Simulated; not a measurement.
Reaction (ligand exchange at the Si–O bond): `[CH3][Ge][O][SiH3]` + `[OH][Mg][OH]` → `[OH][Mg][O][SiH3]` + `[CH3][Ge][OH]`

Program: an electronic-structure code. Geometries: PBE0-D4/def2-TZVP. ΔE: electronic, gas phase. CBS: MP2 limit from def2 TZ/QZ plus the TZ coupled-cluster correction, frozen cores. DFT in def2-TZVPP. B3LYP here is the variant with VWN-RPA as its local correlation; programs differ in this. HSE06 is defined as in plane-wave codes. For Ge, Mg outer-core shells are correlated without core-valence functions, which leaves a few kJ/mol of doubt a bond. Scalar relativity is left out up to krypton. Each species was taken in one conformer, which may not be the lowest.

```json
{"level": "LDA (SPW92)", "ΔE (kcal/mol)": "-5.9", "difference from CCSD(T)/CBS": "0.2"}
{"level": "PBE-D4", "ΔE (kcal/mol)": "-5.7", "difference from CCSD(T)/CBS": "0.4"}
{"level": "revPBE-D4", "ΔE (kcal/mol)": "-5.7", "difference from CCSD(T)/CBS": "0.4"}
{"level": "BLYP-D4", "ΔE (kcal/mol)": "-5.0", "difference from CCSD(T)/CBS": "1.1"}
{"level": "r2SCAN-D4", "ΔE (kcal/mol)": "-6.3", "difference from CCSD(T)/CBS": "-0.2"}
{"level": "PBE0-D4", "ΔE (kcal/mol)": "-5.8", "difference from CCSD(T)/CBS": "0.3"}
{"level": "B3LYP-D4", "ΔE (kcal/mol)": "-5.2", "difference from CCSD(T)/CBS": "0.9"}
{"level": "r2SCANh-D4", "ΔE (kcal/mol)": "-6.2", "difference from CCSD(T)/CBS": "-0.1"}
{"level": "r2SCAN0-D4", "ΔE (kcal/mol)": "-6.1", "difference from CCSD(T)/CBS": "0.0"}
{"level": "HSE06-D4", "ΔE (kcal/mol)": "-5.8", "difference from CCSD(T)/CBS": "0.3"}
{"level": "BHLYP-D4", "ΔE (kcal/mol)": "-5.1", "difference from CCSD(T)/CBS": "1.0"}
{"level": "ωB97X-V", "ΔE (kcal/mol)": "-5.8", "difference from CCSD(T)/CBS": "0.3"}
{"level": "ωB97M-V", "ΔE (kcal/mol)": "-5.7", "difference from CCSD(T)/CBS": "0.4"}
{"level": "B2PLYP", "ΔE (kcal/mol)": "-5.9", "difference from CCSD(T)/CBS": "0.2"}
{"level": "PBE-QIDH", "ΔE (kcal/mol)": "-6.1", "difference from CCSD(T)/CBS": "0.0"}
{"level": "PBE", "ΔE (kcal/mol)": "-6.3", "difference from CCSD(T)/CBS": "-0.2"}
{"level": "revPBE", "ΔE (kcal/mol)": "-6.5", "difference from CCSD(T)/CBS": "-0.4"}
{"level": "BLYP", "ΔE (kcal/mol)": "-6.1", "difference from CCSD(T)/CBS": "0.0"}
{"level": "r2SCAN", "ΔE (kcal/mol)": "-6.4", "difference from CCSD(T)/CBS": "-0.3"}
{"level": "PBE0", "ΔE (kcal/mol)": "-6.3", "difference from CCSD(T)/CBS": "-0.2"}
{"level": "B3LYP", "ΔE (kcal/mol)": "-6.1", "difference from CCSD(T)/CBS": "0.0"}
{"level": "r2SCANh", "ΔE (kcal/mol)": "-6.4", "difference from CCSD(T)/CBS": "-0.3"}
{"level": "r2SCAN0", "ΔE (kcal/mol)": "-6.3", "difference from CCSD(T)/CBS": "-0.2"}
{"level": "HSE06", "ΔE (kcal/mol)": "-6.3", "difference from CCSD(T)/CBS": "-0.2"}
{"level": "CAM-B3LYP", "ΔE (kcal/mol)": "-5.9", "difference from CCSD(T)/CBS": "0.2"}
{"level": "LC-ωPBE", "ΔE (kcal/mol)": "-6.1", "difference from CCSD(T)/CBS": "0.0"}
{"level": "RPA@PBE/def2-TZVPP", "ΔE (kcal/mol)": "-6.7", "difference from CCSD(T)/CBS": "-0.6"}
{"level": "HF/def2-SVP", "ΔE (kcal/mol)": "-6.4", "difference from CCSD(T)/CBS": "-0.3"}
{"level": "MP2/def2-SVP", "ΔE (kcal/mol)": "-5.8", "difference from CCSD(T)/CBS": "0.3"}
{"level": "CCSD(T)/def2-SVP", "ΔE (kcal/mol)": "-6.3", "difference from CCSD(T)/CBS": "-0.2"}
{"level": "HF/def2-TZVPP", "ΔE (kcal/mol)": "-6.3", "difference from CCSD(T)/CBS": "-0.2"}
{"level": "MP2/def2-TZVPP", "ΔE (kcal/mol)": "-5.6", "difference from CCSD(T)/CBS": "0.5"}
{"level": "SCS-MP2/def2-TZVPP", "ΔE (kcal/mol)": "-5.9", "difference from CCSD(T)/CBS": "0.2"}
{"level": "CCSD/def2-TZVPP", "ΔE (kcal/mol)": "-6.2", "difference from CCSD(T)/CBS": "-0.1"}
{"level": "CCSD(T)/def2-TZVPP", "ΔE (kcal/mol)": "-6.2", "difference from CCSD(T)/CBS": "-0.1"}
{"level": "HF/def2-QZVPP", "ΔE (kcal/mol)": "-6.4", "difference from CCSD(T)/CBS": "-0.3"}
{"level": "MP2/def2-QZVPP", "ΔE (kcal/mol)": "-5.6", "difference from CCSD(T)/CBS": "0.5"}
{"level": "SCS-MP2/def2-QZVPP", "ΔE (kcal/mol)": "-5.9", "difference from CCSD(T)/CBS": "0.2"}
{"level": "MP2/CBS(def2)", "ΔE (kcal/mol)": "-5.6", "difference from CCSD(T)/CBS": "0.5"}
{"level": "CCSD/CBS(def2)", "ΔE (kcal/mol)": "-6.1", "difference from CCSD(T)/CBS": "0.0"}
{"level": "CCSD(T)/CBS", "ΔE (kcal/mol)": "-6.1", "difference from CCSD(T)/CBS": "0"}
```

Largest T1 diagnostic among the species: 0.014.

Leaving LDA and LC-ωPBE aside and taking each functional with its dispersion term where it has one, the values, not all of them listed here, spread over 1.7 kcal/mol, from B97M-V to BLYP-D4. The D4 term adds +0.9 kcal/mol with B3LYP and +0.5 kcal/mol with PBE0; it sums over pairs of atoms, weighted by their polarisabilities, and B3LYP, whose exchange is more repulsive, gets the larger term.

CCSD(T)/CBS has its own doubt, a few kJ/mol and more with outer-core shells, so smaller differences from it don't rank the levels.

Wall times of runs on species here (5 to 10 atoms): revPBE-D4/def2-TZVPP single point (4 runs), 0.5 to 3.6 s each; PBE0-D4/def2-TZVPP single point (4 runs), 0.6 to 6.5 s each; r2SCANh-D4/def2-TZVPP single point (4 runs), 1.2 to 11 s each; wB97X-V/def2-TZVPP single point (4 runs), 1.9 to 16 s each; wB97M-V/def2-TZVPP single point (4 runs), 2.6 to 19 s each; PBE0-D4/def2-TZVP vibrational analysis (4 runs), 14 s to 7.9 min each. They ran on 2 to 4 threads of Arm Neoverse V1 (where recorded). Some hosts were shared, and the program was a development build.
